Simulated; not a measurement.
Species: C$_{9}$H$_{9}$BS, SMILES `CB1C=CC=C1c1cccs1` with one electron added (charge -1, multiplicity 2).

### Question
Give a relaxed geometry from PBE0-D3(BJ)/def2-SVP.

### Answer
This is not unique; one that fits is the end point of this relaxation, one of several conformers (outside a Z-matrix the atoms follow the SMILES, hydrogens last).
Z-matrix (Å, degrees):
```
C
C 1 1.3994
H 2 1.0976 1 125.11
C 1 1.4316 2 124.74 3 -0.03
C 4 1.3943 1 129.95 2 179.85
H 5 1.0892 4 121.53 1 -0.01
C 5 1.4184 6 124.15 4 179.98
C 7 1.3718 5 113.55 6 -179.99
H 8 1.0892 7 128.62 5 180.00
H 7 1.0934 8 122.94 9 0.00
C 2 1.4370 3 123.31 1 179.98
C 11 1.3863 2 111.57 3 -179.99
H 12 1.0965 11 122.32 2 180.00
H 11 1.0979 12 126.00 13 0.00
B 12 1.5499 13 130.57 11 179.99
C 15 1.5945 12 128.11 13 0.02
H 16 1.1035 15 112.92 12 0.10
H 16 1.1064 17 107.39 15 -123.40
H 16 1.1064 17 107.38 18 -113.21
S 8 1.7319 9 120.79 7 180.00
```
